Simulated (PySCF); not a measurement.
This PySCF input asks for the NMR shieldings of `O[SiH2]C(Br)Br`, CH4Br2OSi; the geometry comes from GFN2-xTB.

```python
import basis_set_exchange as bse
import numpy as np
from pyscf import gto, dft
from pyscf.prop import nmr

atoms = """
O     1.727728    0.571840    0.585739
Si    0.777818   -0.314956   -0.367750
C    -1.039803   -0.173709    0.256244
Br   -1.596701    1.703588    0.234090
Br   -2.224676   -1.234137   -0.873685
H     1.619763    1.508536    0.740280
H     0.744343    0.143787   -1.751167
H     1.205982   -1.679743   -0.124159
H    -1.200893   -0.519211    1.275229
"""
names = dict.fromkeys(["O", "Si", "C", "Br", "H"], "pcSseg-1")
basis = {el: gto.basis.parse(bse.get_basis(n, elements=[el], fmt="nwchem")) for el, n in names.items()}
mol = gto.M(atom=atoms, basis=basis, charge=0, verbose=0)
mf = dft.RKS(mol, xc="PBE0")
mf.grids.level = 2
mf.grids.alignment = dft.numint.BLKSIZE   # the property module wants whole blocks of grid points
mf.conv_tol = 1e-9
mf.kernel()

calc = nmr.RKS(mf)   # GIAO
C = mf.mo_coeff
Co = C[:, mf.mo_occ > 0]
resp = mf.gen_response(singlet=True, hermi=2)
def vind(x):   # induced exchange potential for any number of trial vectors
    d = np.einsum("pi,xij,qj->xpq", C, 2 * x.reshape(-1, C.shape[1], Co.shape[1]), Co, optimize=True)
    return np.einsum("xpq,pi,qj->xij", resp(d - d.transpose(0, 2, 1)), C, Co, optimize=True).ravel()
mo1, _ = nmr.rhf.solve_mo1(calc, with_cphf=vind)
sigma = calc.kernel(mo1)
for i, s in enumerate(sigma):   # ppm
    w = np.linalg.eigvalsh((s + s.T) / 2)
    print("%2d %-2s iso %8.1f  s11 %8.1f  s22 %8.1f  s33 %8.1f" % (i, mol.atom_pure_symbol(i), w.mean(), *w))
```

**Question.** What are the results?

**Answer.** 
```
 0 O  iso    304.9  s11    278.1  s22    303.2  s33    333.3
 1 Si iso    378.4  s11    350.8  s22    371.7  s33    412.7
 2 C  iso    118.0  s11     63.4  s22    142.7  s33    148.0
 3 Br iso   2060.3  s11   1356.6  s22   1914.7  s33   2909.8
 4 Br iso   2098.1  s11   1332.4  s22   2020.5  s33   2941.3
 5 H  iso     29.2  s11     19.7  s22     27.0  s33     41.0
 6 H  iso     27.0  s11     23.2  s22     26.6  s33     31.2
 7 H  iso     27.0  s11     22.7  s22     25.9  s33     32.5
 8 H  iso     26.0  s11     18.8  s22     27.1  s33     32.0
```

These numbers come from an equivalent density-fitted implementation of the same equations, which agrees with the script to about 0.01 ppm for H and up to a few tenths of a ppm for heavy atoms, so last digits may differ.

Relativistic effects, spin–orbit coupling among them, are left out; they matter for Br and for the light atoms bonded to it.

Size and cost of the density-fitted run: 160 basis functions, 37 s wall time on 1 thread of an Arm Neoverse N1, shared host; peak memory 0.8 GiB.
